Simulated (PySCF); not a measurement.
Intended: CH7BO2Si (SMILES C[SiH2]B(O)O), singlet, at the geometry of the source list, HF/6-31G, IEF-PCM(water) in PySCF.

Input for PySCF:
```python
from pyscf import gto, scf, solvent

mol = gto.M(
    atom='''
Si    0.384600    0.000500   -0.842800
C     1.837500   -0.252200    0.370300
B    -1.328500    0.298300    0.099600
O    -1.618600    1.550000    0.512000
O    -2.273000   -0.653400    0.372700
H     0.353800   -1.218700   -1.689100
H     0.785800    1.082400   -1.757400
H     2.024100    0.654800    0.938700
H     2.751800   -0.506300   -0.154800
H     1.635100   -1.046600    1.082700
H    -2.465000    1.642800    0.957100
H    -2.087600   -1.551700    0.110900
''',
    basis='6-31g',
    charge=0,
    spin=0,
    verbose=4,
)

mf = scf.RHF(mol)
mf = mf.PCM()
mf.with_solvent.method = 'IEF-PCM'
mf.with_solvent.eps = 1.78
mf.kernel()
```

The log (banner, timings and long lists left out):

```
PySCF version 2.14.0

[INPUT] verbose = 4
[INPUT] num. atoms = 12
[INPUT] num. electrons = 48
[INPUT] charge = 0
[INPUT] spin (= nelec alpha-beta = 2S) = 0
[INPUT] symmetry False subgroup None
[INPUT] Mole.unit = angstrom
[INPUT] Symbol           X                Y                Z      unit          X                Y                Z       unit  Magmom
[...]
nuclear repulsion = 214.2174494309
number of shells = 41
number of NR pGTOs = 162
number of NR cGTOs = 63
basis = 6-31g
ecp = {}

******** <class 'pyscf.solvent._attach_solvent.PCMRHF'> ********
method = PCMRHF
initial guess = minao
damping factor = 0
level_shift factor = 0
DIIS = <class 'pyscf.scf.diis.CDIIS'>
diis_start_cycle = 1
diis_space = 8
diis_damp = 0
SCF conv_tol = 1e-09
SCF conv_tol_grad = None
SCF max_cycles = 50
direct_scf = True
direct_scf_tol = 1e-13
******** <class 'pyscf.solvent.pcm.PCM'> (In testing) ********

WARN: PCM is an experimental feature. It is still in testing.
Features and APIs may be changed in the future.

lebedev_order = 29 (302 grids per sphere)
eps = 1.78
frozen = False
Set gradient conv threshold to 3.16228e-05
Initial guess from minao.
PCM E_diel = -0.000179001370928773
Solvent Energy = -0.000179001370928773
init E= -505.801216383812
[...]
PCM E_diel = -0.00645019848466359
Solvent Energy = -0.00645019848466359
cycle= 1 E= -505.14891300702  delta_E= 0.652  |g|= 0.605  |ddm|= 2.85
[...]
PCM E_diel = -0.00445417896269285
Solvent Energy = -0.00445417896269285
cycle= 2 E= -505.221777588953  delta_E= -0.0729  |g|= 0.329  |ddm|= 0.722
[...]
PCM E_diel = -0.0049212507126514
Solvent Energy = -0.0049212507126514
cycle= 3 E= -505.242254775331  delta_E= -0.0205  |g|= 0.047  |ddm|= 0.239
[...]
PCM E_diel = -0.004861943589644
Solvent Energy = -0.004861943589644
cycle= 4 E= -505.243132994146  delta_E= -0.000878  |g|= 0.00496  |ddm|= 0.0944
[...]
PCM E_diel = -0.00486647741450771
Solvent Energy = -0.00486647741450771
cycle= 5 E= -505.24314974097  delta_E= -1.67e-05  |g|= 0.00124  |ddm|= 0.017
[...]
PCM E_diel = -0.00486768061874822
Solvent Energy = -0.00486768061874822
cycle= 6 E= -505.243150787327  delta_E= -1.05e-06  |g|= 0.000372  |ddm|= 0.00395
[...]
PCM E_diel = -0.00486744421927305
Solvent Energy = -0.00486744421927305
cycle= 7 E= -505.243150856848  delta_E= -6.95e-08  |g|= 0.000144  |ddm|= 0.000902
[...]
PCM E_diel = -0.00486746733913549
Solvent Energy = -0.00486746733913549
cycle= 8 E= -505.243150864674  delta_E= -7.83e-09  |g|= 3.44e-05  |ddm|= 0.000263
[...]
PCM E_diel = -0.0048674375309473
Solvent Energy = -0.0048674375309473
cycle= 9 E= -505.243150865222  delta_E= -5.48e-10  |g|= 1.2e-05  |ddm|= 6.59e-05
[...]
PCM E_diel = -0.00486744389325328
Solvent Energy = -0.00486744389325328
Extra cycle  E= -505.243150865275  delta_E= -5.31e-11  |g|= 6.12e-06  |ddm|= 1.81e-05
converged SCF energy = -505.243150865275
```

What went wrong, and how is it mended?

The optical dielectric constant of water was typed for the static one. The run ends without an error, but with the wrong result: -505.24315 Eh against -505.25311 Eh for the correct input (6.25 kcal/mol). Mend: 78.3553.
```diff
 mf.with_solvent.method = 'IEF-PCM'
-mf.with_solvent.eps = 1.78
+mf.with_solvent.eps = 78.3553
 mf.kernel()
```
